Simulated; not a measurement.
Reactions of C$_{2}$H$_{8}$FNOSn, SMILES `C[N](C)[SnH]([OH])[F]`.

Gas-phase electronic energies from the program, PBE0-D4/def2-TZVP geometries. CCSD(T)/CBS is the MP2 limit (def2-TZVPP, def2-QZVPP) plus CCSD(T) − MP2 in def2-TZVPP, frozen cores. This one scheme is used for every species. DFT in def2-TZVPP. Open shells (•) are unrestricted, without spin–orbit coupling. def2 core potentials past Kr. For Sn outer-core shells are correlated without core-valence functions, which leaves a few kJ/mol of doubt a bond. Each species was taken in one conformer, which may not be the lowest. Close contacts that the SMILES don't draw, and that count in the energies: O···B 1.75 Å in `BC(C)=O`.

```tsv
reaction	ωB97X-V (kcal/mol)	HF/CBS(def2) (kcal/mol)	CCSD(T)/CBS(def2) (kcal/mol)
`C[N](C)[SnH]([OH])[F]` + `BC(C)=O` → `[BH2][SnH]([OH])[F]` + dimethylacetamide	-10.1	-16.2	-7.6
`C[N](C)[SnH]([OH])[F]` → `C[N]C`• + `[OH][SnH][F]`•	64.2	36.8	69.7
`C[N](C)[SnH]([OH])[F]` → `C[N](C)[Sn][F]` + H₂O	-4.2	-5.3	-7.4
`C[N](C)[SnH]([OH])[F]` + `[SiH3][SiH2]Cl` → `[OH][SnH2][F]` + `CN(C)[SiH]([SiH3])Cl`	-15.6	-15.3	-13.7
`C[N](C)[SnH]([OH])[F]` → `[OH][SnH2][F]` + `C=NC`	28.1	18.5	28.7
```

Largest T1 diagnostic: 0.018, for `[OH][SnH][F]`•.

Wall-clock times of runs on species here (3 to 16 atoms): CCSD(T)/def2-QZVPP single point, 1.4 s on 2 threads; PBE0-D4/def2-TZVP vibrational analysis (11 runs), 0.8 s to 9.1 min each on 2 to 8 threads, plus one NVIDIA H100 GPU for one of the runs. They ran on various AMD EPYC and Arm Neoverse processors (where recorded). Some hosts and some GPUs were shared, and the program was a development build.
